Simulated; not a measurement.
Ra, 88 electrons, occupied as [Hg] 6p4 7s2 6d2 (not the ground configuration).

Method: scalar-relativistic Kohn-Sham, PBEsol, spin-polarised, spherical densities, finite nucleus; open shells are filled with parallel spins first (spin-orbit coupling, left out, can overturn this in heavy ions); Fermi nuclear charge, rms radius 5.7211 fm; computed with a radial shooting solver on a logarithmic mesh with Libxc functionals.

Energy parts (hartree):
total: -24955.5203
kinetic: 28816.3675
electron-nucleus: -62725.3531
Hartree: 9383.1183
exchange-correlation: -429.6530

Orbitals (lengths in bohr, moments of r in powers of bohr):
| orbital | occ. | eigenvalue (hartree) | <r^4> |
|---|---|---|---|
| 1s up | 1 | -3825.314 | 2.477e-07 |
| 1s down | 1 | -3825.311 | 2.477e-07 |
| 2s up | 1 | -703.2869 | 0.00003465 |
| 2s down | 1 | -703.2848 | 0.00003465 |
| 2p up | 3 | -593.0383 | 0.00003025 |
| 2p down | 3 | -593.0357 | 0.00003025 |
| 3s up | 1 | -174.6199 | 0.001228 |
| 3s down | 1 | -174.6180 | 0.001228 |
| 3p up | 3 | -143.6305 | 0.001421 |
| 3p down | 3 | -143.6284 | 0.001421 |
| 3d up | 5 | -114.7902 | 0.001093 |
| 3d down | 5 | -114.7879 | 0.001093 |
| 4s up | 1 | -42.98668 | 0.02556 |
| 4s down | 1 | -42.98341 | 0.02555 |
| 4p up | 3 | -32.84061 | 0.03490 |
| 4p down | 3 | -32.83720 | 0.03489 |
| 4d up | 5 | -21.97729 | 0.04485 |
| 4d down | 5 | -21.97346 | 0.04484 |
| 4f up | 7 | -10.23310 | 0.05759 |
| 4f down | 7 | -10.22897 | 0.05755 |
| 5s up | 1 | -9.11317 | 0.5049 |
| 5s down | 1 | -9.10367 | 0.5046 |
| 5p up | 3 | -6.07755 | 0.8433 |
| 5p down | 3 | -6.06808 | 0.8396 |
| 5d up | 5 | -2.75310 | 1.956 |
| 5d down | 5 | -2.73840 | 1.910 |
| 6s up | 1 | -1.47281 | 13.33 |
| 6s down | 1 | -1.40917 | 12.94 |
| 6p up | 3 | -0.77205 | 31.64 |
| 6p down | 1 | -0.69303 | 32.32 |
| 6d up | 2 | -0.12717 | 282.6 |
| 6d down | 0 | -0.06988 | 540.9 |
| 7s up | 1 | -0.16838 | 574.8 |
| 7s down | 1 | -0.13512 | 752.3 |
| 7p up | 0 | -0.05232 | 2510 |
| 7p down | 0 | -0.03773 | 3789 |

The highest occupied level is 6d up at -3.460 eV. Summed over all electrons, <r^2> = 114.5 bohr^2, which gives a Langevin (diamagnetic) susceptibility term of -90.7 x 10^-6 cm^3/mol. The density falls to 0.001 e/bohr^3 at r = 5.62 bohr. Spin moment in Bohr magnetons: 4. The spin density at the nucleus is -6.52 e/bohr^3 (1s -1.80, 2s 0.18, 3s 0.53, 4s 0.50, 5s 0.80, 6s -29.61, 7s 22.89).

Timing: the run behind this took 0.44 s of wall time on one thread (processor not recorded).
